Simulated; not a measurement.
Reactions of C2H6FN (`CNCF`).

Gas-phase electronic energies from the program, PBE0-D4/def2-TZVP geometries. CBS: MP2 limit from def2 TZ/QZ plus the TZ coupled-cluster correction, frozen cores. This one scheme is used for every species. DFT in def2-TZVPP. For As, Se outer-core shells are correlated without core-valence functions, which leaves a few kJ/mol of doubt a bond. Scalar relativity is left out up to krypton. One conformer a species, not always the lowest.

| reaction | CCSD(T)/CBS(def2) (kcal/mol) |
| --- | --- |
| `CNCF` + `C=N` → `C=NCNC` + H–F | ? |
| `CNCF` + H₂Se → `CNC[SeH]` + H–F | -1.2 |
| `CNCF` + `B[SeH]` → `B[Se]CF` + CH₃NH₂ | 5.8 |
| `CNCF` + `FC1C=N1` → `FCC1(F)C=N1` + CH₃NH₂ | 0.6 |
| `CNCF` + `C[AsH]C` → `C[As](C)C` + `NCF` | ? |
| `CNCF` + `C[NH][ZnH]` → `C[N](C)[ZnH]` + `NCF` | 0.0 |

(1) Fill in the missing values. (Best estimate.)

Largest T1 diagnostic: 0.015, for `C[NH][ZnH]`.

Results:

(1) Computed: `CNCF` + `C=N` → `C=NCNC` + H–F: -3.7 kcal/mol; `CNCF` + `C[AsH]C` → `C[As](C)C` + `NCF`: -12.9 kcal/mol.

Wall times of runs on species here (2 to 13 atoms): PBE0-D4/def2-TZVPP single point (16 runs), 0.15 to 4.1 s each; CCSD(T)/def2-TZVPP single point (14 runs), 0.25 s to 3 min each. They ran on 2 to 4 threads of various AMD EPYC, Arm Neoverse and Intel Xeon processors (where recorded). Some hosts were shared, and the program was a development build.
